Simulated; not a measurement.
Cost and result up the ladder for Nb(NMe)Cl3 (CH₃Cl₃NNb) (9 atoms). Total charge 0; singlet. Geometry: PBE-D4/def2-SVP.

Cartesian coordinates in Å:
```
Nb -0.624 0.049 1.388
N 0.091 -0.008 -0.202
C 0.673 -0.053 -1.497
H 0.523 0.910 -2.032
H 1.767 -0.245 -1.431
H 0.215 -0.863 -2.107
Cl -2.402 -1.426 1.330
Cl -1.284 2.240 1.701
Cl 1.043 -0.604 2.849
```

The program on 4 threads of Arm Neoverse V1 on a shared host. Times are rough, and most runs start from the orbitals of an earlier one. No level here is sound enough to serve as a yardstick. Binding counts from free atoms at the same level (Nb sextet, N quartet, C triplet, H doublet, Cl doublet; other spins of the atoms weren't run), without zero-point energy or a counterpoise term.

In the def2 sets Nb takes a core potential; there is no spin–orbit coupling. B3LYP takes the VWN-RPA correlation.

Run but left out: HF/STO-3G (restricted singlet, unstable in another Hartree–Fock run and untested here); MP2/def2-TZVP, CCSD(T)/def2-SVP (restricted singlet, unstable towards broken spin symmetry).

```tsv
level	functions	wall time	binding energy per atom (eV)	remarks
PBE-D4/def2-SVP	128	1.7 s	4.26	restricted SCF unstable in HF
PBE0-D4/def2-SVP	128	2.4 s	4.08	restricted SCF unstable in HF
PBE-D4/def2-TZVP	231	3.4 s	4.21	–
PBE-D4/def2-TZVPD	279	4.8 s	4.20	restricted SCF unstable in HF
B3LYP-D4/def2-TZVP	231	6 s	4.05	restricted SCF unstable in HF
r2SCAN-D4/def2-TZVP (with forces)	231	7.5 s	4.06	restricted SCF unstable in HF
PBE0-D4/def2-TZVP	231	8 s	4.03	restricted SCF unstable in HF
PBE0-D4/def2-TZVPD	279	9.5 s	4.03	restricted SCF unstable in HF
r2SCAN0-D4/def2-TZVP	231	10 s	3.91	restricted SCF unstable in HF
r2SCAN0-D4/def2-TZVPD	279	15 s	3.91	restricted SCF unstable in HF
B97M-V/def2-TZVP	231	15 s	4.06	restricted SCF unstable in HF
```
